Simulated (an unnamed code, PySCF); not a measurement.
C₅H₁₁Te (SMILES C[CH][Te]C(C)C), doublet, at a GFN2-xTB geometry (all electrons, no relativity). Base run: CASSCF(5,6)/STO-3G (PySCF).

PySCF was given this input:
```python
from pyscf import gto, scf, mcscf
import numpy

mol = gto.M(
    atom='''
C     2.400556   -0.937351    0.967660
C     1.785522   -0.647978   -0.357114
Te    0.102072    0.533879   -0.625173
C    -1.048685   -0.306197    1.044109
C    -1.275110   -1.788327    0.828706
C    -2.356602    0.450077    1.165222
H     1.654716   -0.993359    1.756831
H     3.135456   -0.174788    1.248087
H     2.931387   -1.890139    0.928211
H     2.475246   -0.601080   -1.187424
H    -0.459951   -0.150099    1.948464
H    -1.791909   -2.219894    1.686625
H    -1.886003   -1.955936   -0.056412
H    -0.329924   -2.310631    0.697849
H    -2.935187    0.068390    2.006514
H    -2.181766    1.512364    1.325970
H    -2.953916    0.332118    0.262782
''',
    basis='sto-3g',
    charge=0,
    spin=1,
    verbose=4,
)

mf = scf.ROHF(mol)
mf.kernel()
mc = mcscf.CASSCF(mf, 6, 5)
mc.fix_spin_(ss=0.75)
mc.kernel()
occ = numpy.linalg.eigvalsh(mc.fcisolver.make_rdm1(mc.ci, mc.ncas, mc.nelecas))[::-1]
ss = mc.fcisolver.spin_square(mc.ci, mc.ncas, mc.nelecas)[0]
print('natural occupations', occ.round(4), ' <S^2>', round(ss, 4))
```

Programs used: unnamed code, PySCF; a row that names a program was run with it.

Each row names what was changed in the base input (with any setting that the change needs).

```json
[
 {"change": "base", "ΔE vs base (mEh)": "0.000", "natural occupations": "1.97 1.96 1.00 0.04 0.03 0.00", "<S^2> of the state": "0.75"},
 {"change": "solver = newton", "ΔE vs base (mEh)": "0.000", "natural occupations": "1.97 1.96 1.00 0.04 0.03 0.00", "<S^2> of the state": "0.75"},
 {"change": "orbitals = fixed (CASCI)", "ΔE vs base (mEh)": "28.951", "natural occupations": "2.00 1.99 1.00 0.01 0.00 0.00", "<S^2> of the state": "0.75"},
 {"change": "state_average = 2 states", "ΔE vs base (mEh)": "17.531", "natural occupations": "-", "<S^2> of the state": "-"},
 {"change": "fix_spin_ = off", "ΔE vs base (mEh)": "0.000", "natural occupations": "1.97 1.96 1.00 0.04 0.03 0.00", "<S^2> of the state": "0.75"},
 {"change": "orbitals = fixed (CASCI); correction = SC-NEVPT2", "ΔE vs base (mEh)": "-236.8", "natural occupations": "2.00 1.99 1.00 0.01 0.00 0.00", "<S^2> of the state": "0.75"},
 {"change": "active space = 7 electrons, 9 orbitals", "ΔE vs base (mEh)": "-18.788", "natural occupations": "1.98 1.97 1.96 1.00 0.04 0.03 0.02 0.00 0.00", "<S^2> of the state": "0.75"},
 {"change": "conv_tol = 1e-5", "ΔE vs base (mEh)": "0.375", "natural occupations": "1.97 1.96 1.00 0.04 0.03 0.00", "<S^2> of the state": "0.75"},
 {"change": "code = unnamed", "ΔE vs base (mEh)": "-1.940", "natural occupations": "-", "<S^2> of the state": "-"},
 {"change": "correction = SC-NEVPT2", "ΔE vs base (mEh)": "-242.1", "natural occupations": "1.97 1.96 1.00 0.04 0.03 0.00", "<S^2> of the state": "0.75"},
 {"change": "active space = 3 electrons, 5 orbitals", "ΔE vs base (mEh)": "18.724", "natural occupations": "1.97 1.00 0.03 0.00 0.00", "<S^2> of the state": "0.75"}
]
```

Active orbitals are taken around the Fermi level unless the row says otherwise; CASSCF can end in different local minima, and two programs can end on different orbitals. State-averaged rows give the lowest state.

Open shells are given as the SCF converged; they aren't shown to be the lowest states, and a large step between rows can be another state.
